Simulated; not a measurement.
```yaml
crystal:
  periodic: [false, false, false]
  atoms:
    - {symbol: C, position_ang: [3.245932, -0.197658, -1.929929]}
    - {symbol: C, position_ang: [3.015831, 1.111508, -1.489026]}
    - {symbol: C, position_ang: [1.769534, 0.736197, -0.850695]}
    - {symbol: C, position_ang: [2.009637, -0.679541, -1.324491]}
    - {symbol: C, position_ang: [1.199423, -1.752380, -1.107287]}
    - {symbol: C, position_ang: [-0.010063, -1.483338, -0.340588]}
    - {symbol: C, position_ang: [-1.022699, -2.387804, 0.030671]}
    - {symbol: C, position_ang: [-2.207537, -2.047596, 0.795989]}
    - {symbol: C, position_ang: [-2.342995, -0.725425, 1.190652]}
    - {symbol: C, position_ang: [-2.941241, 0.539130, 1.830673]}
    - {symbol: C, position_ang: [-1.842256, 1.309010, 1.379411]}
    - {symbol: C, position_ang: [-1.031412, 2.467162, 1.179279]}
    - {symbol: C, position_ang: [0.156807, 2.304531, 0.454662]}
    - {symbol: C, position_ang: [0.647194, 1.056842, -0.121256]}
    - {symbol: C, position_ang: [-0.186368, -0.117026, 0.087188]}
    - {symbol: C, position_ang: [-1.297507, 0.114575, 0.787788]}
    - {symbol: H, position_ang: [4.045191, -0.670032, -2.505922]}
    - {symbol: H, position_ang: [3.567958, 2.048488, -1.590740]}
    - {symbol: H, position_ang: [1.425786, -2.757679, -1.476837]}
    - {symbol: H, position_ang: [-0.915207, -3.432519, -0.280984]}
    - {symbol: H, position_ang: [-2.926313, -2.842220, 1.020218]}
    - {symbol: H, position_ang: [-3.850396, 0.749500, 2.401103]}
    - {symbol: H, position_ang: [-1.286817, 3.462153, 1.557461]}
    - {symbol: H, position_ang: [0.777507, 3.194133, 0.302658]}
basis:
  gaussian: {orbitals: def2-TZVP}
magnetization: {spin_polarized: true, initial_magnetization: 2}
hamiltonian: {xc: pbe0, dispersion: d4}
scf: {omitted_lower_state_checks: [starts]}
output: {orbitals: {seedname: orbitals}}
```

```sh
$ dft run in.yaml --threads 6 --pin off --events-out ev --progress --plain --max-ram 7833MiB
```

Q: Does this run fit into the memory that it is given?

A: No. It has 544 basis functions, and the program plans for 9 GiB where 8 GiB are given.

Time and hardware: the PBE0-D4/def2-TZVP single point behind this (24 atoms in its input) lasted 18 s of wall time on 6 threads of Intel Xeon at 2.5 GHz. The host was shared, so the time is rough. The program was a development build.
